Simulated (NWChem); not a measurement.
```csv
,SMILES,formula,geometry optimised at
A,[OH][Zn][SiH3],ZnSiH4O,PBE0/def2-SVP
B,O[Te][SiH3],SiH4TeO,PBE0/def2-SVP
C,[OH][Be][SiH3],BeSiH4O,PBE0/def2-SVP
D,[OH][Cd][SiH3],CdSiH4O,PBE0/def2-SVP
```

Question: Rank by lowest singlet excitation energy, lowest first, as NWChem gives it at B3LYP/def2-SVPD, TDA; def2 core potentials past Kr. Flexible species stand in one conformer each, which need not be the lowest.

Answer: B (2.88 eV), D (5.22 eV), A (5.68 eV), C (6.52 eV)
